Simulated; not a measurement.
Reactions of `O[SiH]([SiH3])[AlH][Cl]`.

Calculated with an electronic-structure code (gas phase, PBE0-D4/def2-TZVP geometries, no zero-point term in ΔE). CCSD(T)/CBS adds triple-zeta CCSD(T) − MP2 to the extrapolated MP2 energy (def2 sets, frozen cores). This one scheme is used for every species. DFT in def2-TZVPP. Elements past krypton have def2 core potentials. For Ge, Sn outer-core shells are correlated without core-valence functions, which leaves a few kJ/mol of doubt a bond. Scalar relativity is left out up to krypton. Each species was taken in one conformer, which may not be the lowest.

| reaction | MP2/CBS(def2) (kJ/mol) | ωB97X-V (kJ/mol) |
| --- | --- | --- |
| `O[SiH]([SiH3])[AlH][Cl]` + CH₃OH → `[OH][AlH][Cl]` + `C[SiH](O)[SiH3]` | -262 | -238 |
| `O[SiH]([SiH3])[AlH][Cl]` + H–F → `O[SiH](F)[SiH3]` + `[AlH2][Cl]` | -149 | -151 |
| `O[SiH]([SiH3])[AlH][Cl]` + `[OH][AlH2]` → `O[SiH]([SiH3])[O][AlH2]` + `[AlH2][Cl]` | -133 | -127 |
| `O[SiH]([SiH3])[AlH][Cl]` + HCl → `[Cl][AlH][Cl]` + `O[SiH2][SiH3]` | -170 | -160 |
| `O[SiH]([SiH3])[AlH][Cl]` + HCl → `O[SiH]([SiH3])Cl` + `[AlH2][Cl]` | -118 | -109 |
| `O[SiH]([SiH3])[AlH][Cl]` + `[OH][Sn][OH]` → `[OH][Sn][O][SiH3]` + `O[SiH2][AlH][Cl]` | -110 | -101 |
| `O[SiH]([SiH3])[AlH][Cl]` + `CB[SiH3]` → `CB[SiH](O)[SiH3]` + `[SiH3][AlH][Cl]` | -4 | -5 |
| `O[SiH]([SiH3])[AlH][Cl]` + `BN=C=O` → `O=C=[N][AlH][Cl]` + `B[SiH](O)[SiH3]` | -16 | -13 |
| `O[SiH]([SiH3])[AlH][Cl]` + H₂S → `O[SiH]([SiH3])S` + `[AlH2][Cl]` | -76 | -65 |
| `O[SiH]([SiH3])[AlH][Cl]` + `C[S][GeH3]` → `O[SiH]([SiH3])[GeH3]` + `C[S][AlH][Cl]` | -86 | -78 |

**Question.** Give the CCSD(T)/CBS values in the same order. (An estimate is asked.)

**Answer.** The calculation gave: -246, -145, -127, -160, -107, -103, -5, -15, -66, -83 kJ/mol.

Largest T1 diagnostic: 0.018, for `[OH][Sn][OH]`.

Wall times of runs on species here (2 to 14 atoms): PBE0-D4/def2-TZVPP single point (27 runs), 0.15 to 8 s each on 2 to 4 threads; wB97X-V/def2-TZVPP single point (27 runs), 0.4 to 19 s each on 2 to 4 threads; CCSD(T)/def2-TZVPP single point (27 runs), 0.25 s to 13 min each on 2 to 4 threads, plus one NVIDIA H100 GPU for one of the runs; PBE0-D4/def2-TZVP vibrational analysis (25 runs), 1.2 s to 5.3 min each on 2 to 4 threads. They ran on various AMD EPYC and Arm Neoverse processors (where recorded). Some hosts and some GPUs were shared with other jobs. The program was a development build.
